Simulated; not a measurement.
Es2+, configuration [Rn] 5f11 (the NIST ground configuration). All-electron calculation, scalar-relativistic Kohn-Sham, PBE, spin-unpolarised, spherical densities, finite nucleus; Fermi nuclear charge, rms radius 5.85 fm (estimated from 0.836 A^(1/3) + 0.57 fm). Program: a radial shooting solver on a logarithmic mesh with Libxc functionals.

Normalised radial functions P(r) = r R(r), r in bohr:

r,5p
0.001413,0.0130
0.0019,0.0206
0.002534,0.0321
0.003406,0.0503
0.00458,0.0779
0.006108,0.1173
0.008213,0.1743
0.01104,0.2494
0.01473,0.3349
0.0198,0.4168
0.02662,0.4520
0.03551,0.3822
0.04774,0.1482
0.06367,-0.2192
0.0856,-0.5628
0.1151,-0.5495
0.1535,-0.0154
0.2064,0.7099
0.2775,0.7903
0.3701,-0.0906
0.4975,-1.2008
0.6689,-1.4655
0.8922,-0.9246
1.2,-0.3263
1.6,-0.0662
2.151,-0.0064
2.892,-0.0002
3.857,0.0000
5.186,0.0000

5p: eigenvalue -286.62 eV, 3 radial nodes at r = 0.0541, 0.154, 0.362 bohr, <r> = 0.655 bohr, 90 % of the charge inside 0.930 bohr.

Run time: the calculation behind this took 0.24 s of wall time on one thread of Arm Neoverse N1. The host was shared, so the time is rough.
